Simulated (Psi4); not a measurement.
Here is a job for Psi4.
```
memory 2 GB

molecule {
-1 2
B    -1.23168269   -0.14355173   -0.44830487
H    -1.75682116   -0.54712582    0.58014082
H    -1.61456931    0.98335581   -0.71417730
H    -1.47745118   -0.89102625   -1.38148987
O     1.10898769    0.14207530    0.67742759
C     0.35589228    0.00599207   -0.27706167
}

set {
  basis 6-31g*
  reference uhf
}

energy('scf')
print_variables()
```

Problem. Estimate the total energy that HF/6-31G* in Psi4 returns for this input.

Solution. -139.1139 Eh

Problem. What number of basis functions does HF/6-31G* give?

Solution. 51

Problem. What is the computed nuclear repulsion energy (HF/6-31G*)?

Solution. 54.1834 Eh

Problem. What <S^2> does HF/6-31G* give?

Solution. 0.760

A gas-phase anion may not be bound at this level; its values then depend on the basis.

These values belong to the state on which the SCF converged, which isn't shown to be the lowest.
